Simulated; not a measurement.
The gradient vanishes at this geometry of [SnF3]+ (point group D3h).

```xyz
4

Sn     0.0001     0.0001     0.0000
F     -1.5059    -1.0842     0.2050
F     -0.0904     1.5312    -1.0645
F      1.5961    -0.4471     0.8594
```
Charge +1, spin multiplicity 1.

Minimum or saddle, according to PBE/def2-TZVP with def2 ECPs, restricted as run?

Minimum. Modes (cm⁻¹): 128, 128, 140, 638, 703, 703.
